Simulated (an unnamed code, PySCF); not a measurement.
CH5GaO2, singlet, at a GFN2-xTB geometry (such geometries of metal compounds can be far from the true shape), with bond 2-1 at 1.4 times its length. Base run: CASSCF(6,6)/STO-3G (PySCF).

Here is a job for PySCF.
```python
from pyscf import gto, scf, mcscf
import numpy

mol = gto.Mole()
mol.atom = '''
    Ga   -0.303291   -0.017159    0.558204
    H    -1.950261   -0.994603    1.436028
    O     0.807458    1.145157    1.191382
    H     0.924458    1.584159    2.029008
    O    -0.199062   -0.597864   -1.062153
    C     0.505990   -0.527583   -2.285787
    H     0.891174   -1.520720   -2.531521
    H    -0.179616   -0.202573   -3.072797
    H     1.342585    0.173549   -2.233360
'''
mol.basis = 'sto-3g'
mol.charge = 0
mol.spin = 0
mol.verbose = 4
mol.build()

mf = scf.RHF(mol)
mf.kernel()
mc = mcscf.CASSCF(mf, 6, 6)
mc.fix_spin_(ss=0.0)
mc.kernel()
occ = numpy.linalg.eigvalsh(mc.fcisolver.make_rdm1(mc.ci, mc.ncas, mc.nelecas))[::-1]
ss = mc.fcisolver.spin_square(mc.ci, mc.ncas, mc.nelecas)[0]
print('natural occupations', occ.round(4), ' <S^2>', round(ss, 4))
```

Programs used: unnamed code, PySCF; a row that names a program was run with it.

Each row names what was changed in the base input (with any setting that the change needs).

```json
[
 {"change": "base", "ΔE vs base (kcal/mol)": "0.000", "natural occupations": "1.96 1.96 1.70 0.30 0.04 0.03", "<S^2> of the state": "0.00", "outcome": "converged"},
 {"change": "fix_spin_ = off", "ΔE vs base (kcal/mol)": "0.000", "natural occupations": "1.96 1.96 1.70 0.30 0.04 0.03", "<S^2> of the state": "0.00", "outcome": "converged"},
 {"change": "active space = 2 electrons, 4 orbitals", "ΔE vs base (kcal/mol)": "23.15", "natural occupations": "1.75 0.25 0.00 0.00", "<S^2> of the state": "0.00", "outcome": "converged"},
 {"change": "code = unnamed", "ΔE vs base (kcal/mol)": "-3.38", "natural occupations": "-", "<S^2> of the state": "-", "outcome": "converged"},
 {"change": "orbitals = fixed (CASCI); correction = SC-NEVPT2", "ΔE vs base (kcal/mol)": "-83.9", "natural occupations": "2.00 1.99 1.94 0.06 0.01 0.00", "<S^2> of the state": "0.00", "outcome": "converged"},
 {"change": "active space = 2 electrons, 3 orbitals", "ΔE vs base (kcal/mol)": "23.19", "natural occupations": "1.75 0.25 0.00", "<S^2> of the state": "0.00", "outcome": "converged"},
 {"change": "conv_tol = 1e-5", "ΔE vs base (kcal/mol)": "0.002", "natural occupations": "1.96 1.96 1.70 0.30 0.04 0.04", "<S^2> of the state": "0.00", "outcome": "converged"},
 {"change": "active space = 8 electrons, 7 orbitals", "ΔE vs base (kcal/mol)": "-8.28", "natural occupations": "1.98 1.95 1.95 1.68 0.32 0.07 0.05", "<S^2> of the state": "0.00", "outcome": "converged"},
 {"change": "active space = 4 electrons, 6 orbitals", "ΔE vs base (kcal/mol)": "7.18", "natural occupations": "1.95 1.72 0.29 0.04 0.01 0.00", "<S^2> of the state": "0.00", "outcome": "converged"},
 {"change": "state_average = 2 states", "ΔE vs base (kcal/mol)": "-", "natural occupations": "-", "<S^2> of the state": "-", "outcome": "not converged"},
 {"change": "orbitals = fixed (CASCI)", "ΔE vs base (kcal/mol)": "35.53", "natural occupations": "2.00 1.99 1.94 0.06 0.01 0.00", "<S^2> of the state": "0.00", "outcome": "converged"}
]
```

Active orbitals are taken around the Fermi level unless the row says otherwise; CASSCF can end in different local minima, and two programs can end on different orbitals. State-averaged rows give the lowest state.
